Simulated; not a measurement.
Consider the ligand exchange at a B–O bond: `BOB[SiH2][AlH2]` + `C=CNC` → `BN(C)C=C` + `OB[SiH2][AlH2]`.

Isolated molecules relaxed with PBE0-D4/def2-TZVP; ΔE leaves out vibrations. CCSD(T)/CBS adds triple-zeta CCSD(T) − MP2 to the extrapolated MP2 energy (def2 sets, frozen cores). DFT in def2-TZVPP. One conformer a species, not always the lowest.

Question: Is it downhill or uphill in electronic energy at CCSD(T)/CBS, and by how much? (Best estimate.)

Answer: the program gave: Downhill: ΔE = -49.7 kJ/mol.

Question: What do these levels give: B97M-V, CAM-B3LYP-D4, r2SCAN, r2SCANh, r2SCAN0, BHLYP? (Best estimate.)

Answer: the program gave: B97M-V -39.1, CAM-B3LYP-D4 -37.0, r2SCAN -38.1, r2SCANh -39.1, r2SCAN0 -40.3, BHLYP -33.5 kJ/mol.

Largest T1 diagnostic among the species: 0.017.

In def2-TZVPP, CCSD(T) changes the Hartree–Fock value by −25.6 kJ/mol (the triples alone add −3.2 kJ/mol) and MP2 changes it by −28.5 kJ/mol. The D4 term adds −4.8 kJ/mol with B3LYP and −2.3 kJ/mol with PBE0; it sums over pairs of atoms, weighted by their polarisabilities, and B3LYP, whose exchange is more repulsive, gets the larger term. Leaving LDA and LC-ωPBE aside and taking each functional with its dispersion term where it has one, the values, not all of them listed here, spread over 14.1 kJ/mol, from PBE-QIDH to BLYP-D4. LDA lies −7.9 kJ/mol from PBE without D4.

B3LYP here is the variant with VWN-RPA as its local correlation; programs differ in this.

Wall-clock times of runs on species here (10 to 13 atoms): BLYP-D4/def2-TZVPP single point (4 runs), 1.1 to 2.3 s each; CAM-B3LYP-D4/def2-TZVPP single point (4 runs), 1.8 to 3.3 s each; B97M-V/def2-TZVPP single point (4 runs), 4.4 to 11 s each; PBE0-D4/def2-TZVP vibrational analysis (4 runs), 63 s to 2.3 min each. They ran on 2 to 4 threads of AMD EPYC 9B45 or Intel Xeon Platinum 8488C (where recorded). Some hosts were shared with other jobs. The program was a development build.
